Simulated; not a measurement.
The numbers below are computed, except where a source is named.
The thulium ion Tm4+, 65 electrons, occupied as [Xe] 4f11 (the NIST ground configuration). Code: a radial shooting solver on a logarithmic mesh with Libxc functionals. Model: scalar-relativistic Kohn-Sham, PBE, spin-polarised, spherical densities, finite nucleus; open shells are filled with parallel spins first (spin-orbit coupling, left out, can overturn this in heavy ions); Fermi nuclear charge, rms radius 5.2256 fm.

Local quantities along the radius. ELF = 1/(1 + alpha^2) is the electron localisation function; alpha = (tau - tau_W)/tau_unif compares the Pauli kinetic energy density with that of the uniform gas (summed over spins). tau is taken from the large components.

r (bohr)     ELF    alpha
0.0008379  0.999  0.02333
0.0009677  0.999  0.02360
0.001118   0.999  0.02403
0.001291   0.999  0.02463
0.001491   0.999  0.02544
0.001721   0.999  0.02651
0.001988   0.999  0.02789
0.002278   0.999  0.02954
0.00263    0.999  0.03177
0.003038   0.999  0.03461
0.003508   0.999  0.03828
0.004052   0.998  0.04305
0.004679   0.998  0.04933
0.005404   0.997  0.05773
0.006241   0.995  0.06917
0.007208   0.993  0.08509
0.008324   0.989   0.1077
0.009613   0.981   0.1408
0.0111     0.965   0.1903
0.01282    0.934   0.2656
0.01481    0.873   0.3815
0.0171     0.763   0.5567
0.01975    0.607   0.8049
0.02263    0.458    1.088
0.02613    0.355    1.348
0.03018    0.330    1.424
0.03485    0.384    1.267
0.04025    0.501   0.9986
0.04648    0.631   0.7646
0.05368    0.719   0.6256
0.062      0.743   0.5885
0.0716     0.695   0.6619
0.08269    0.568   0.8721
0.0955     0.412    1.194
0.1103     0.341    1.389
0.1274     0.404    1.216
0.1471     0.561   0.8841
0.1699     0.695   0.6625
0.1962     0.733   0.6030
0.2248     0.658   0.7210
0.2596     0.434    1.142
0.2998     0.254    1.713
0.3462     0.302    1.521
0.3999     0.528   0.9447
0.4618     0.689   0.6714
0.5333     0.713   0.6352
0.6159     0.635   0.7588
0.7113     0.484    1.033
0.8215     0.357    1.343
0.9487     0.348    1.369
1.096      0.454    1.096
1.265      0.582   0.8477
1.461      0.637   0.7547
1.688      0.598   0.8200
1.949      0.461    1.082
2.233      0.267    1.656
2.579      0.095    3.082
2.978      0.020    6.923
3.44       0.003    19.27
3.972      0.000    68.50
4.588      0.000    322.1

On this mesh the ELF has minima near r = 0.030, 0.11, 0.30, 0.95 bohr, which separate the shells, and maxima near 0.062 (0.74), 0.20 (0.73), 0.53 (0.71), 1.5 (0.64).

The run behind this took 0.28 s on one thread (processor not recorded).
